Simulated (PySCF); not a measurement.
PySCF input file for F₃S, SMILES F[S+](F)F, charge +1, PBE/def2-TZVPD. Geometry: B3LYP-D3(BJ)/def2-TZVP. The isomer is the one that the SMILES or the coordinates give; other isomers of the formula were not compared.

```python
import numpy as np
from pyscf import gto, scf, dft, lo
from pyscf.data import radii
from pyscf.prop.polarizability import rks as pol

mol = gto.M(
    atom='''
    F    -1.15666375    0.66780013   -0.26507623
    S    -0.00000000   -0.00000000    0.44731613
    F     0.00000001   -1.33560026   -0.26507623
    F     1.15666375    0.66780013   -0.26507622
    ''',
    basis='def2-TZVPD',
    charge=1,
    spin=0,
    symmetry=True,
    max_memory=1600,
    verbose=4,
)
mf = dft.RKS(mol, xc='pbe').density_fit(auxbasis='def2-universal-jkfit')
mf.grids.level = 3
mf.conv_tol = 1e-10
mf.max_cycle = 100
mf.kernel()
mf.analyze()

# [left out here: the lines that compute and print the populations, bond orders and multipoles]
```

It prints:

```
PySCF version 2.14.0

[INPUT] verbose = 4
[INPUT] num. atoms = 4
[INPUT] num. electrons = 42
[INPUT] charge = 1
[INPUT] spin (= nelec alpha-beta = 2S) = 0
[INPUT] symmetry True subgroup None
[INPUT] Mole.unit = angstrom
[INPUT] Symbol           X                Y                Z      unit          X                Y                Z       unit  Magmom
[INPUT]  1 F     -1.156663750000   0.667800130000  -0.265076230000 AA   -2.185777705712   1.261959351649  -0.500921476832 Bohr   0.0
[INPUT]  2 S      0.000000000000   0.000000000000   0.447316130000 AA    0.000000000000   0.000000000000   0.845304976800 Bohr   0.0
[INPUT]  3 F      0.000000010000  -1.335600260000  -0.265076230000 AA    0.000000018897  -2.523918703298  -0.500921476832 Bohr   0.0
[INPUT]  4 F      1.156663750000   0.667800130000  -0.265076220000 AA    2.185777705712   1.261959351649  -0.500921457935 Bohr   0.0

nuclear repulsion = 206.608884785241
point group symmetry = C3v, use subgroup Cs
symmetry origin: [ 3.95524077e-09  0.00000000e+00 -1.75788479e-09]
symmetry axis x: [8.66025404e-01 5.00000000e-01 5.24380453e-09]
symmetry axis y: [-4.22708142e-09 -3.16608927e-09  1.00000000e+00]
symmetry axis z: [ 5.00000000e-01 -8.66025404e-01 -6.28373023e-10]
num. orbitals of irrep A' = 98
num. orbitals of irrep A" = 68
number of shells = 58
number of NR pGTOs = 237
number of NR cGTOs = 166
basis = def2-TZVPD
ecp = {}


******** <class 'pyscf.df.df_jk.DFSymAdaptedRKS'> ********
method = DFSymAdaptedRKS
initial guess = minao
damping factor = 0
level_shift factor = 0
DIIS = <class 'pyscf.scf.diis.CDIIS'>
diis_start_cycle = 1
diis_space = 8
diis_damp = 0
SCF conv_tol = 1e-10
SCF conv_tol_grad = None
SCF max_cycles = 100
direct_scf = False
XC library pyscf.dft.libxc version 7.1.2
    S. Lehtola, C. Steigemann, M. J. T. Oliveira, and M. A. L. Marques,  SoftwareX 7, 1–5 (2018)
XC functionals = pbe
    J. P. Perdew, K. Burke, and M. Ernzerhof,  Phys. Rev. Lett. 77, 3865 (1996)
[...]
MO #86 (A" #33), energy= 1.30640175576896 occ= 0
MO #87 (A" #34), energy= 1.32102105314624 occ= 0
MO #88 (A' #54), energy= 1.34919373794944 occ= 0
MO #89 (A" #35), energy= 1.43520143853905 occ= 0
MO #90 (A' #55), energy= 1.4352017988624 occ= 0
MO #91 (A' #56), energy= 1.56487769073856 occ= 0
MO #92 (A" #36), energy= 1.56487832399955 occ= 0
MO #93 (A' #57), energy= 1.60353243829724 occ= 0
MO #94 (A" #37), energy= 1.82325048526033 occ= 0
MO #95 (A" #38), energy= 1.85045167041896 occ= 0
MO #96 (A' #58), energy= 1.85045372540207 occ= 0
MO #97 (A' #59), energy= 1.87953647830411 occ= 0
MO #98 (A" #39), energy= 1.87953699060707 occ= 0
MO #99 (A' #60), energy= 1.94739999822644 occ= 0
MO #100 (A' #61), energy= 1.98280832186489 occ= 0
MO #101 (A' #62), energy= 2.1670398153492 occ= 0
MO #102 (A" #40), energy= 2.16704032980698 occ= 0
MO #103 (A" #41), energy= 2.26493728275049 occ= 0
MO #104 (A' #63), energy= 2.27200216601712 occ= 0
MO #105 (A" #42), energy= 2.27200246662547 occ= 0
MO #106 (A' #64), energy= 2.32158339987381 occ= 0
MO #107 (A' #65), energy= 2.4156344166893 occ= 0
MO #108 (A" #43), energy= 2.41563520803462 occ= 0
MO #109 (A' #66), energy= 2.42715338522956 occ= 0
MO #110 (A" #44), energy= 2.6739995660443 occ= 0
MO #111 (A' #67), energy= 2.67400041195993 occ= 0
MO #112 (A" #45), energy= 3.04059847576581 occ= 0
MO #113 (A' #68), energy= 3.08538411655242 occ= 0
MO #114 (A' #69), energy= 3.09537411251561 occ= 0
MO #115 (A" #46), energy= 3.09537561092412 occ= 0
MO #116 (A' #70), energy= 3.16112265193813 occ= 0
MO #117 (A" #47), energy= 3.16112897601966 occ= 0
MO #118 (A' #71), energy= 3.44752237691149 occ= 0
MO #119 (A" #48), energy= 3.56942140016674 occ= 0
MO #120 (A' #72), energy= 3.56942144442069 occ= 0
MO #121 (A' #73), energy= 3.80454649806158 occ= 0
MO #122 (A' #74), energy= 4.03038761531685 occ= 0
MO #123 (A" #49), energy= 4.03039144986517 occ= 0
MO #124 (A" #50), energy= 6.3454940759551 occ= 0
MO #125 (A' #75), energy= 6.34549573304607 occ= 0
MO #126 (A" #51), energy= 6.37022867760071 occ= 0
MO #127 (A' #76), energy= 6.37342115183694 occ= 0
MO #128 (A" #52), energy= 6.37342304467756 occ= 0
MO #129 (A" #53), energy= 6.37675194363784 occ= 0
MO #130 (A' #77), energy= 6.37852902442879 occ= 0
MO #131 (A' #78), energy= 6.37908583684649 occ= 0
MO #132 (A" #54), energy= 6.3790960895984 occ= 0
MO #133 (A" #55), energy= 6.41455116221788 occ= 0
MO #134 (A' #79), energy= 6.41455119972938 occ= 0
MO #135 (A' #80), energy= 6.42772078213354 occ= 0
MO #136 (A" #56), energy= 6.44583550476503 occ= 0
MO #137 (A' #81), energy= 6.44583622969374 occ= 0
MO #138 (A' #82), energy= 6.48498918622598 occ= 0
MO #139 (A' #83), energy= 6.57641122224787 occ= 0
MO #140 (A" #57), energy= 6.61549382416848 occ= 0
MO #141 (A' #84), energy= 6.61888797140613 occ= 0
MO #142 (A" #58), energy= 6.61889131284786 occ= 0
MO #143 (A" #59), energy= 6.63116810665302 occ= 0
MO #144 (A' #85), energy= 6.63117275736607 occ= 0
MO #145 (A" #60), energy= 7.93008804965117 occ= 0
MO #146 (A' #86), energy= 7.93371069802684 occ= 0
MO #147 (A" #61), energy= 7.93371145385968 occ= 0
MO #148 (A" #62), energy= 7.96743547442233 occ= 0
MO #149 (A' #87), energy= 7.96745036048527 occ= 0
MO #150 (A' #88), energy= 7.98052998713504 occ= 0
MO #151 (A" #63), energy= 8.08027335449414 occ= 0
MO #152 (A" #64), energy= 8.09200557249241 occ= 0
MO #153 (A' #89), energy= 8.09201470987552 occ= 0
MO #154 (A' #90), energy= 8.19515475646099 occ= 0
MO #155 (A' #91), energy= 8.2909805687251 occ= 0
MO #156 (A" #65), energy= 8.3285304466338 occ= 0
MO #157 (A' #92), energy= 8.32854032441529 occ= 0
MO #158 (A' #93), energy= 8.48606824909599 occ= 0
MO #159 (A" #66), energy= 8.48609177194938 occ= 0
MO #160 (A' #94), energy= 8.8042889544468 occ= 0
MO #161 (A' #95), energy= 9.10905045817515 occ= 0
MO #162 (A" #67), energy= 9.109053391407 occ= 0
MO #163 (A' #96), energy= 20.0664151097393 occ= 0
MO #164 (A' #97), energy= 56.2998197199189 occ= 0
MO #165 (A' #98), energy= 56.3456017444432 occ= 0
MO #166 (A" #68), energy= 56.345604020217 occ= 0
 ** Mulliken pop on meta-lowdin orthogonal AOs  **
 ** Mulliken pop  **
pop of  0 F 1s            1.99995
pop of  0 F 2s            1.88246
pop of  0 F 3s            0.00451
pop of  0 F 4s            0.00145
pop of  0 F 5s            0.00042
pop of  0 F 6s            0.00024
pop of  0 F 2px           1.69239
pop of  0 F 2py           1.80904
pop of  0 F 2pz           1.81776
pop of  0 F 3px           0.00300
pop of  0 F 3py           0.00325
pop of  0 F 3pz           0.00364
pop of  0 F 4px           0.00121
pop of  0 F 4py           0.00123
pop of  0 F 4pz           0.00158
pop of  0 F 5px           0.00069
pop of  0 F 5py           0.00068
pop of  0 F 5pz           0.00097
pop of  0 F 3dxy          0.00514
pop of  0 F 3dyz          0.00260
pop of  0 F 3dz^2         0.00299
pop of  0 F 3dxz          0.00519
pop of  0 F 3dx2-y2       0.00442
pop of  0 F 4dxy          0.00159
pop of  0 F 4dyz          0.00096
pop of  0 F 4dz^2         0.00114
pop of  0 F 4dxz          0.00167
pop of  0 F 4dx2-y2       0.00143
pop of  0 F 5dxy          0.00034
pop of  0 F 5dyz          0.00035
pop of  0 F 5dz^2         0.00027
pop of  0 F 5dxz          0.00060
pop of  0 F 5dx2-y2       0.00026
pop of  0 F 4f-3          0.00017
pop of  0 F 4f-2          0.00021
pop of  0 F 4f-1          0.00005
pop of  0 F 4f+0          0.00010
pop of  0 F 4f+1          0.00013
pop of  0 F 4f+2          0.00013
pop of  0 F 4f+3          0.00013
pop of  1 S 1s            1.99999
pop of  1 S 2s            1.99964
pop of  1 S 3s            1.63504
pop of  1 S 4s            0.01426
pop of  1 S 5s            0.00089
pop of  1 S 6s            0.00080
pop of  1 S 2px           1.99979
pop of  1 S 2py           1.99979
pop of  1 S 2pz           1.99984
pop of  1 S 3px           0.62015
pop of  1 S 3py           0.62015
pop of  1 S 3pz           1.11493
pop of  1 S 4px           0.01673
pop of  1 S 4py           0.01673
pop of  1 S 4pz           0.01835
pop of  1 S 5px           0.00738
pop of  1 S 5py           0.00738
pop of  1 S 5pz           0.00169
pop of  1 S 6px           0.00007
pop of  1 S 6py           0.00007
pop of  1 S 6pz           0.00011
pop of  1 S 7px           0.00007
pop of  1 S 7py           0.00007
pop of  1 S 7pz           0.00011
pop of  1 S 3dxy          0.02796
pop of  1 S 3dyz          0.02158
pop of  1 S 3dz^2         0.02953
pop of  1 S 3dxz          0.02158
pop of  1 S 3dx2-y2       0.02796
pop of  1 S 4dxy          0.00572
pop of  1 S 4dyz          0.00249
pop of  1 S 4dz^2         0.00276
pop of  1 S 4dxz          0.00249
pop of  1 S 4dx2-y2       0.00572
pop of  1 S 5dxy          0.00133
pop of  1 S 5dyz          0.00165
pop of  1 S 5dz^2         0.00020
pop of  1 S 5dxz          0.00165
pop of  1 S 5dx2-y2       0.00133
pop of  1 S 4f-3          0.00124
pop of  1 S 4f-2          0.00036
pop of  1 S 4f-1          0.00163
pop of  1 S 4f+0          0.00116
pop of  1 S 4f+1          0.00163
pop of  1 S 4f+2          0.00036
pop of  1 S 4f+3          0.00268
pop of  2 F 1s            1.99995
pop of  2 F 2s            1.88246
pop of  2 F 3s            0.00451
pop of  2 F 4s            0.00145
pop of  2 F 5s            0.00042
pop of  2 F 6s            0.00024
pop of  2 F 2px           1.86736
pop of  2 F 2py           1.63406
pop of  2 F 2pz           1.81776
pop of  2 F 3px           0.00338
pop of  2 F 3py           0.00287
pop of  2 F 3pz           0.00364
pop of  2 F 4px           0.00124
pop of  2 F 4py           0.00120
pop of  2 F 4pz           0.00158
pop of  2 F 5px           0.00068
pop of  2 F 5py           0.00069
pop of  2 F 5pz           0.00097
pop of  2 F 3dxy          0.00406
pop of  2 F 3dyz          0.00648
pop of  2 F 3dz^2         0.00299
pop of  2 F 3dxz          0.00130
pop of  2 F 3dx2-y2       0.00550
pop of  2 F 4dxy          0.00135
pop of  2 F 4dyz          0.00202
pop of  2 F 4dz^2         0.00114
pop of  2 F 4dxz          0.00060
pop of  2 F 4dx2-y2       0.00166
pop of  2 F 5dxy          0.00023
pop of  2 F 5dyz          0.00072
pop of  2 F 5dz^2         0.00027
pop of  2 F 5dxz          0.00022
pop of  2 F 5dx2-y2       0.00037
pop of  2 F 4f-3          0.00017
pop of  2 F 4f-2          0.00010
pop of  2 F 4f-1          0.00018
pop of  2 F 4f+0          0.00010
pop of  2 F 4f+1          0.00000
pop of  2 F 4f+2          0.00024
pop of  2 F 4f+3          0.00013
pop of  3 F 1s            1.99995
pop of  3 F 2s            1.88246
pop of  3 F 3s            0.00451
pop of  3 F 4s            0.00145
pop of  3 F 5s            0.00042
pop of  3 F 6s            0.00024
pop of  3 F 2px           1.69239
pop of  3 F 2py           1.80904
pop of  3 F 2pz           1.81776
pop of  3 F 3px           0.00300
pop of  3 F 3py           0.00325
pop of  3 F 3pz           0.00364
pop of  3 F 4px           0.00121
pop of  3 F 4py           0.00123
pop of  3 F 4pz           0.00158
pop of  3 F 5px           0.00069
pop of  3 F 5py           0.00068
pop of  3 F 5pz           0.00097
pop of  3 F 3dxy          0.00514
pop of  3 F 3dyz          0.00260
pop of  3 F 3dz^2         0.00299
pop of  3 F 3dxz          0.00519
pop of  3 F 3dx2-y2       0.00442
pop of  3 F 4dxy          0.00159
pop of  3 F 4dyz          0.00096
pop of  3 F 4dz^2         0.00114
pop of  3 F 4dxz          0.00167
pop of  3 F 4dx2-y2       0.00143
pop of  3 F 5dxy          0.00034
pop of  3 F 5dyz          0.00035
pop of  3 F 5dz^2         0.00027
pop of  3 F 5dxz          0.00060
pop of  3 F 5dx2-y2       0.00026
pop of  3 F 4f-3          0.00017
pop of  3 F 4f-2          0.00021
pop of  3 F 4f-1          0.00005
pop of  3 F 4f+0          0.00010
pop of  3 F 4f+1          0.00013
pop of  3 F 4f+2          0.00013
pop of  3 F 4f+3          0.00013
 [note: PySCF takes these on meta-Lowdin orbitals]
 ** Mulliken atomic charges  **
charge of    0F =     -0.25432
charge of    1S =      1.76296
charge of    2F =     -0.25432
charge of    3F =     -0.25432

WARN: System has nonzero charge 1; the dipole moment is origin-dependent.
Location of origin: [0. 0. 0.]

Dipole moment(X, Y, Z, Debye):  0.00000,  0.00000,  1.51277
Mulliken charges [0.0156 0.9533 0.0156 0.0156] spin [0. 0. 0. 0.]
lowdin charges [-0.0678  1.2035 -0.0678 -0.0678] spin [0. 0. 0. 0.]
meta_lowdin charges [-0.2543  1.763  -0.2543 -0.2543] spin [0. 0. 0. 0.]
IAO charges [-0.3105  1.9314 -0.3105 -0.3105] spin [0. 0. 0. 0.]
bond order F1-S2: Mayer 1.287, Wiberg (Lowdin) 2.127
bond order F1-F3: Mayer 0.040, Wiberg (Lowdin) 0.365
bond order S2-F3: Mayer 1.287, Wiberg (Lowdin) 2.127
bond order F1-F4: Mayer 0.040, Wiberg (Lowdin) 0.365
bond order S2-F4: Mayer 1.287, Wiberg (Lowdin) 2.127
bond order F3-F4: Mayer 0.040, Wiberg (Lowdin) 0.365
dipole / D [0.     0.     1.5128] traceless quadrupole (Buckingham) / D A [[ 0.3044  0.      0.    ]
 [ 0.      0.3044  0.    ]
 [ 0.      0.     -0.6088]]
ESP charges [0.0624 0.8143 0.0609 0.0624]
Isotropic polarizability 20.8126781506
Polarizability anisotropy 4.71546855843
```

The run converged.

Cost: roughly 30 core-seconds.
